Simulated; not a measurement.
The numbers below are computed, except where a source is named.
The curium ion Cm86+, configuration [Ne].

Level of theory: Dirac Kohn-Sham, PBE, spin-unpolarised, spherical densities, finite nucleus; Fermi nuclear charge, rms radius 5.8153 fm (a radial shooting solver on a logarithmic mesh with Libxc functionals).

Energy parts (hartree):
total: -20095.7429
kinetic: 26885.7399
electron-nucleus: -47937.4794
Hartree: 1155.5179
exchange-correlation: -199.5214

Orbitals (lengths in bohr, moments of r in powers of bohr):
orbital  occ.  eigenvalue (hartree)      <r>
1s1/2       2             -5060.356  0.01280
2s1/2       2             -1217.690  0.05218
2p1/2       2             -1193.603  0.04189
2p3/2       4             -1013.655  0.05227
3s1/2       0             -502.3743   0.1273
3p1/2       0             -494.2013   0.1179
3p3/2       0             -443.4991   0.1332
3d3/2       0             -434.6491   0.1126
3d5/2       0             -423.5899   0.1171

The highest occupied level is 2p3/2 at -27583 eV. The density falls to 0.001 e/bohr^3 at r = 0.25 bohr. For comparison, the ionisation energy in NIST's Atomic Spectra Database is 27740 eV (theoretical). In exact Kohn-Sham theory the highest level is minus the ionisation energy, but local and semilocal functionals leave it too shallow, through self-interaction and a potential that decays too fast; potentials with the right tail come closer. The electron density at the nucleus is 8.263e+06 e/bohr^3. Summed over all electrons, <r^2> = 0.02479 bohr^2, which gives a Langevin (diamagnetic) susceptibility term of -0.0196 x 10^-6 cm^3/mol.

Timing: the calculation behind this took 0.07 s of wall time on one thread (processor not recorded).
